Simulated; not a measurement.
Q: Species: Np LXXXVII. Configuration: [He] 2s2 2p3 (the NIST ground configuration). Method: Dirac Kohn-Sham, exchange-only PBE, spin-unpolarised, spherical densities, finite nucleus; open shells fill j = l - 1/2 first; Fermi nuclear charge, rms radius 5.7436 fm; computed with a radial shooting solver on a logarithmic mesh with Libxc functionals. Some entries of the table are withheld. Estimate them.

orbital,occ.,eigenvalue (eV),r(max) (bohr),<r^2> (bohr^2)
1s1/2,2,-129331.3,0.007965,0.0002531
2s1/2,2,-31799.32,0.04708,(1)
2p1/2,2,(2),0.03332,0.002411
2p3/2,1,(3),0.04204,0.003460
3s1/2,0,-13314.84,0.1256,0.01964
3p1/2,0,-13158.23,(4),0.01707
3p3/2,0,-11917.86,(5),0.02113

A: 
(1) 2s1/2 <r^2> (bohr^2): 0.003551
(2) 2p1/2 eigenvalue (eV): -31318.61
(3) 2p3/2 eigenvalue (eV): -27018.82
(4) 3p1/2 r(max) (bohr): 0.1148
(5) 3p3/2 r(max) (bohr): 0.1296

Cost: the run behind this took 0.03 s of wall time on one thread (processor not recorded).
